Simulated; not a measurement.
Results at the PBE0-D4/def2-TZVP geometry: HOMO–LUMO gap (PBE/def2-TZVPP) 5.17 eV; HOMO–LUMO gap (PBE0/def2-TZVPP) 7.23 eV; HOMO energy (PBE0/def2-TZVPP) -7.48 eV.

**Question.** Which molecule gave them?
A. `[CH3][AlH-]([CH3])[NH3+]`
B. `[NH3+][GaH3-]`
C. `[CH3][Al-]([CH3])([NH3+])[Cl]`
D. `C[B-](C)([NH3+])O`

**Answer.** B. The others give `[CH3][Al-]([CH3])([NH3+])[Cl]`: 4.80, 6.89, -7.11; `C[B-](C)([NH3+])O`: 5.03, 7.34, -7.16; `[CH3][AlH-]([CH3])[NH3+]`: 4.69, 6.79, -6.90.

Wall-clock times of runs on species here: PBE0-D4/def2-TZVP vibrational analysis (4 runs), 45 s to 4.4 min each. They ran on 2 to 4 threads of Arm Neoverse V1 or Arm Neoverse V2 (where recorded). Some shared hosts; development build.
